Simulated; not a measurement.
CN, charge +1, singlet, at a GFN2-xTB geometry (a state made from the parent by changing its charge). Base run: CAM-B3LYP/STO-3G run with an electronic-structure code.

The input:
Input:
```yaml
crystal:
  periodic: [false, false, false]
  atoms:
    - {symbol: C, position_ang: [-0.00000000, -0.00000000, -0.59337256]}
    - {symbol: N, position_ang: [0.00000000, 0.00000000, 0.50860505]}
basis:
  gaussian:
    orbitals: STO-3G
hamiltonian:
  xc: cam_b3lyp
total_charge: 1
```

The base run was repeated with changes; each row names its change, and settings that it needs were set with it.

| change | ΔE vs base (mEh) |
|---|---|
| base | 0.000 |
| accuracy = high | 0.000 |
| point_charge = charge:0.5 position_ang:-0.3734, -3.295, -1.3124 | 75.107 |
| lower_state_search = full | 0.000 |
| point_charge = charge:-1.0 position_ang:-2.5458, 0.3883, -2.4873 | -165.4 |
| nuclear_model = gaussian | 0.007 |
| final_grid = 14, 28, 59 | 0.000 |
| final_grid = 6, 12, 29 | -0.002 |
| fitting.mean_field = def2-universal-JKFIT | -0.573 |
| lower_state_search = off | 0.000 |
| final_grid = 10, 20, 41 | 0.000 |
